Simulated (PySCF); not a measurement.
FmH₂⁺, broken-symmetry Ms = 1/2: structure and spectrum

Computed with UPBE0/[Fm Stuttgart RSC 1997 with ECP60, H def2-TZVP], scalar-relativistic core potentials, density fitting, no spin–orbit coupling, PySCF.

The structure is a minimum.

Z-matrix (Å, degrees; charge 1 multiplicity 2):
```
Fm
H  1 2.0311
H  1 2.0311 2 173.95
```

```
Point group                                                                   : C2v
Bond lengths                                                                  : Fm–H 2.031 Å (×2)
Bond angles                                                                   : H–Fm–H 174.0°
Principal polarisabilities                                                    : 24.0, 24.0, 107.7 bohr³
Dipole moment about the centre of mass                                        : 0.25 D
Principal quadrupole moments (Buckingham, traceless) about the centre of mass : -8.60, 4.28, 4.32 D Å
Enthalpy at 298.15 K above 0 K                                                : 12.05 kJ/mol
Heat capacity Cp at 298.15 K                                                  : 43.7 J/(mol K)
Rotational constants                                                          : 733.8, 2.033, 2.027 cm⁻¹
Highest occupied level (β)                                                    : -12.40 eV
Zero-point energy                                                             : 13.9 kJ/mol
Entropy at 298.15 K and 1 bar (electronic part: spin only)                    : 244.9 J/(mol K)
Lowest empty level (α)                                                        : -8.94 eV
Spin squared ⟨S²⟩                                                             : 1.776
Rotational symmetry number                                                    : 2
```

Harmonic modes (masses in u: Fm 257.095, H 1.008):
```
symmetry  ω (cm⁻¹)  IR (km/mol)     type
      a1        84          109     bend
      b2      1068          469  stretch
      a1      1167          0.3  stretch
```

In C2v the vibrations span 2a1 + b2. Here b1 is antisymmetric to the molecular plane and b2 lies in it.

Charges (e):
| atom | Mulliken | Löwdin | polar tensor | spin (Mulliken) | Mayer order to Fm1 |
| --- | --- | --- | --- | --- | --- |
| Fm1 | 1.03 | 0.93 | 0.98 | 1.97 | – |
| H2,3 | -0.01 | 0.03 | 0.01 | -0.48 | 0.66 |

Mulliken populations on Fm1 (electrons outside its core potential): s 4.53, p 12.14, d 10.35, f 11.96.

The determinant is spin-contaminated (⟨S²⟩ = 1.78, pure value 0.75). Other isomers or separated fragments may lie lower. Open d and f shells are described by one determinant, and the ground state may have another occupation or spin. The pruned grid is coarse for the open f shell: energies are uncertain by about 2 kJ/mol and soft modes are noisy. With an element this heavy the missing spin–orbit coupling can shift these numbers.

The final relaxation and frequency run took about 100 core-seconds on a shared host.
